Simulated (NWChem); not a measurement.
```tsv
	SMILES	formula	geometry optimised at
A	O[Si]Br	SiHOBr, singlet	PBE0/def2-SVP
B	[NH2][Pb][SiH3]	PbSiNH5, singlet	PBE0/def2-SVP
C	O[Si]I	SiHOI, singlet	PBE0/def2-SVP
D	[Si](F)O	SiHOF, singlet	PBE0/def2-SVP
```

Task: Rank by vertical ionisation energy (ΔSCF), lowest first, as NWChem gives it at PBE/def2-SVP; def2 core potentials past Kr. Flexible species stand in one conformer each, which need not be the lowest.

Result: B (7.95 eV), C (8.89 eV), A (9.23 eV), D (10.17 eV)
